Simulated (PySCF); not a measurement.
Compound: cyclo-(Me2GeO)2, C4H12Ge2O2.
Bonds: Ge1–C2, Ge1–C3, Ge1–O4, Ge1–O8, O4–Ge5, Ge5–C6, Ge5–C7, Ge5–O8. Hydrogens: H9, H10, H11 on C2; H12, H13, H14 on C3; H15, H16, H17 on C6; H18, H19, H20 on C7.

NICS is the negative of the GIAO shielding at a point without a nucleus: at the ring centre (0) and 1 Å above and below it (1); zz is the component along the ring normal. Level: GIAO B3LYP/pcSseg-1 (pcSseg-2 on Ge) (PySCF, non-relativistic, gas phase) on the PBE0-D3(BJ)/def2-SVP geometry, one conformer. Spin–orbit coupling is left out although an atom past zinc is present.

Ring bond lengths (Å): Ge1–O4 1.813, O4–Ge5 1.812, Ge5–O8 1.812, O8–Ge1 1.813.

Question: Give the NICS values of each ring in ppm.

Answer: 
| ring | type | NICS(0) | NICS(1), two faces | NICS(1)zz, two faces | rms pucker (Å) | centre to ring atoms, mean (Å) |
| --- | --- | --- | --- | --- | --- | --- |
| Ge1–O4–Ge5–O8 | 4-membered ring with 2 Ge and 2 O | -7.5 | -1.1 / -1.0 | 0.8 / 0.8 | 0.00 | 1.28 |

Question: What can be read from them?

Answer: 
- Ge1–O4–Ge5–O8: mean NICS(1)zz 0.8 ppm, near zero. Ge1, Ge5 have four or more neighbours; no verdict on aromaticity is drawn. NICS(0) lies 6 ppm below the mean NICS(1).

Question: At the second NICS(1) probe listed for ring Ge1–O4–Ge5–O8, 1 Å off the ring, how large is the induced field along the normal in 14.1 T applied along it?

Answer: NICSzz × B0 = 0.8 ppm × 14.1 T = 11 μT, along the applied field.

Question: What are the shieldings of the ring atoms and their hydrogens in the same run (means over atoms taken as equivalent)?

Answer: 
| atoms | environment | σ isotropic (ppm) |
| --- | --- | --- |
| Ge1 (×2) | germanium bonded to 2 C and 2 O | 1115.3 |
| O4 (×2) | oxygen bonded to 2 Ge | 185.7 |

Question: How do the values depend on the level or the medium?

Answer: 
```
                               level  NICS(0), Ge1–O4–Ge5–O8  mean NICS(1)zz, Ge1–O4–Ge5–O8
B3LYP/pcSseg-1 (pcSseg-2 on Ge), gas                    -7.5                            0.8
  PBE/pcSseg-1 (pcSseg-2 on Ge), gas                    -7.6                            1.1
 PBE0/pcSseg-1 (pcSseg-2 on Ge), gas                    -7.7                            0.7
```

The geometry is the same throughout.

Time: 41 s wall, 95 s CPU; peak memory 2.3 GiB. Hardware: an INTEL XEON PLATINUM 8581C at 2.10 GHz with 2 threads, no GPU, shared host with 80 logical CPUs at a one-minute load of 12. This is the whole shielding run at B3LYP/pcSseg-1 (pcSseg-2 on Ge), SCF included.

Hardware used for the timed runs behind this: 2 threads of Intel Xeon Platinum 8581C. The machines were shared with other jobs.
